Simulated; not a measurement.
The numbers below are computed, except where a source is named.
All-electron atom: Ra2+ in [Xe] 4f14 5d10 6p6 5f2 (not the ground configuration). Code: a radial shooting solver on a logarithmic mesh with Libxc functionals. Model: Dirac Kohn-Sham, Wu-Cohen GGA, spin-unpolarised, spherical densities, finite nucleus; open shells are shared between the two j in proportion to 2j + 1; Fermi nuclear charge, rms radius 5.7211 fm.

Normalised radial functions P(r) = r R(r) (large component), r in bohr:

r	5d3/2	5d5/2	6p1/2
0.002229	0.0003	0.0001	0.0168
0.003021	0.0006	0.0003	0.0232
0.004095	0.0012	0.0006	0.0323
0.005549	0.0025	0.0014	0.0451
0.007521	0.0052	0.0033	0.0626
0.01019	0.0107	0.0075	0.0854
0.01381	0.0219	0.0164	0.1124
0.01872	0.0438	0.0348	0.1388
0.02517	0.0827	0.0691	0.1533
0.03411	0.1501	0.1306	0.1385
0.04623	0.2497	0.2255	0.0731
0.06266	0.3657	0.3420	-0.0461
0.08492	0.4392	0.4270	-0.1737
0.1151	0.3654	0.3780	-0.2060
0.156	0.0615	0.1024	-0.0532
0.2114	-0.3834	-0.3350	0.2065
0.2842	-0.6332	-0.6166	0.2927
0.3852	-0.3640	-0.4062	0.0187
0.522	0.3669	0.2885	-0.3779
0.7075	1.0272	0.9695	-0.3911
0.9588	1.1396	1.1367	0.1133
1.299	0.7699	0.8035	0.6882
1.761	0.3345	0.3668	0.8588
2.387	0.0897	0.1045	0.6111
3.209	0.0140	0.0176	0.2720
4.349	0.0010	0.0013	0.0685
5.894	0.0000	0.0000	0.0088
7.988	0.0000	0.0000	0.0005

5d3/2: eigenvalue -87.092 eV, 2 radial nodes at r = 0.163, 0.454 bohr, <r> = 0.978 bohr, 90 % of the charge inside 1.43 bohr. 5d5/2: eigenvalue -81.523 eV, 2 radial nodes at r = 0.168, 0.467 bohr, <r> = 1.01 bohr, 90 % of the charge inside 1.48 bohr. 6p1/2: eigenvalue -34.893 eV, 4 radial nodes at r = 0.0564, 0.166, 0.390, 0.908 bohr, <r> = 1.87 bohr, 90 % of the charge inside 2.70 bohr.

The run behind this needed 0.21 s of wall time on one thread (processor not recorded).
